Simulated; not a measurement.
**Worked example: the barrier**

An elementary step of C₂H₇NSi, singlet (C₂H₇NSi (CC(=N)[SiH3]) → C₂H₇NSi (C=C(N)[SiH3]); bonds formed: H1–N5; bonds broken: H1–C2). “Start” is the structure reached by relaxing down from the saddle towards the reactants; PBE0-D4/def2-TZVP structures. The saddle:

```csv
atom,x (Å),y (Å),z (Å)
H1,-0.1604,1.7113,-1.0832
C2,1.0642,0.8699,-0.7176
C3,-0.1167,0.2404,-0.1993
Si4,-0.2443,-1.4016,0.7182
N5,-1.1009,1.0613,-0.4808
H6,1.4014,1.6726,-0.0604
H7,1.8878,0.2825,-1.1176
H8,0.3177,-1.2271,2.0816
H9,-1.6519,-1.8696,0.8188
H10,0.5645,-2.3930,-0.0328
H11,-1.9616,1.0533,0.0731
```

Program: an electronic-structure code. Basis: def2-TZVPP and def2-QZVPP. Cores are frozen in the correlated methods.

Energies in eV:

| quantity | saddle | start |
| --- | --- | --- |
| Hartree–Fock, triple zeta (X = 3) | -11513.19674 | -11516.70854 |
| Hartree–Fock, quadruple zeta (X = 4) | -11513.61221 | -11517.12866 |
| MP2 correlation, X = 3 | -18.91286 | -18.15430 |
| MP2 correlation, X = 4 | -20.14477 | -19.36716 |
| CCSD(T) correlation, X = 3 | -20.84337 | -20.19246 |

(1) Work out the barrier at the basis limit: extrapolate Hartree–Fock as E(X) = E∞ + A exp(−7.88 √X) and the MP2 correlation as E(X) = E∞ + B X^−2.97 (the exponents that Neese and Valeev fitted for def2-TZVPP and QZVPP), then add CCSD(T) − MP2 in triple zeta.

No T1 diagnostic of these runs exceeds 0.017.

## Answers

(1) Each step is linear, so take the differences first (saddle − start): Hartree–Fock 3.51180 (X = 3) and 3.51645 (X = 4); MP2 correlation -0.75856 and -0.77761; CCSD(T) correlation -0.65091.
Two points give E∞ = E(4) + w [E(4) − E(3)], with w = 1/(exp(7.88 (2 − √3)) − 1) = 0.1377 for Hartree–Fock and w = 1/((4/3)^2.97 − 1) = 0.7407 for the correlation.
Hartree–Fock: 3.51645 + 0.1377 × 0.00465 = 3.5171 eV.
MP2 correlation: -0.77761 + 0.7407 × (-0.01905) = -0.7917 eV.
CCSD(T) − MP2: -0.65091 − (-0.75856) = 0.1077 eV.
Sum: 3.5171 + (-0.7917) + 0.1077 = 2.8331 eV, or 65.33 kcal/mol. Plain CCSD(T) in triple zeta gives 2.8609 eV, so the larger basis shifts the result by -0.0278 eV.

For scale, one of the runs: CCSD(T)/def2-TZVPP, 233 basis functions, launched by `dft run in.yaml --threads 4 --pin off --events-out ev --progress --plain --max-ram 9574MiB`. The run took 83 s on 4 CPU threads of an Arm Neoverse V1 (shared host), with 4.1 GiB of host memory at its peak.
